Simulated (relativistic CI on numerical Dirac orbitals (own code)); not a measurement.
**What each ingredient does to the levels of Sg LXVIII**

Base calculation: Dirac-Coulomb-Breit CI, separate exchange-only KLI orbitals for each configuration, model QED, unscaled Slater integrals.

Configurations in the expansion (outside the closed core [Ar] 3d10): 4s²4p⁶4d³, 4s²4p⁶4d²4f, 4s²4p⁵4d⁴, 4s4p⁶4d⁴, 4s4p⁶4d³4f, 4s²4p⁶4d4f5s, 4s²4p⁶4d²5s, 4s²4p⁶4d²5p, 4s²4p⁶4d²5d, 4s²4p⁵4d³5s, 4s²4p⁶4d4f², 4s²4p⁶4f³, 4s4p⁶4d4f³, 4s²4p⁶4f²5s, 4s²4p⁶4f²5p, 4s²4p⁶4d5s², 4s²4p⁶4f5s², 4s4p⁶4d4f5s², 4s²4p⁶5s²5p. Double excitations out of closed p, d and f shells are left out; levels of such configurations are missing from the list, as are those of other unlisted configurations, and high levels can miss mixing partners. These lack a partner that the ground configuration has and come out too high: 4s²4p⁶4d²5d, 4s²4p⁵4d³5s.

The lowest level and the first level of each name with at least 55 % of one term (blank where a level has no safe partner in the second run):

```csv
Level,Base (eV),Shift (eV)
4s²4p⁶4d³ ²D3/2,0.000,0.000
4s²4p⁶4d³ ⁴F5/2,115.459,-0.231
4s²4p⁶4d³ ⁴P1/2,122.692,-0.230
4s²4p⁶4d³ ⁴F7/2,236.586,-0.462
4s²4p⁶4d³ ²P1/2,244.993,-0.460
4s²4p⁶4d³ ²H11/2,246.922,-0.462
4s²4p⁶4d³ ²F7/2,252.120,-0.460
4s²4p⁶4d²4f ⁴I°9/2,445.788,+0.089
4s²4p⁵4d⁴ ²K°15/2,526.950,+0.973
```

At this charge energies of transitions that change n are usually good to better than 1 %, and those within a shell (Δn = 0) to a few per cent.

Task: One thing was changed in a second run, which moved the levels as shown. Which?
A. QED terms removed
B. configuration mixing switched off
C. only the first configuration
D. Breit term removed

Result: A. QED terms removed. QED shifts follow the density of s (and p1/2) electrons at the nucleus, so configurations move by their count of such electrons; where none moves, the smaller shifts of p3/2 electrons and of j = l + 1/2 against j = l − 1/2 set the pattern.

LS names give the leading component of a level, which can be under half, so a name can repeat, a term be missing and a line seem to break the LS rules.

Cost: of two timed runs behind this, the shorter needed 1 s of wall time and the longer 1.3 s, on one thread of Intel Xeon 6975P-C (Granite Rapids). The hosts were shared with other jobs.
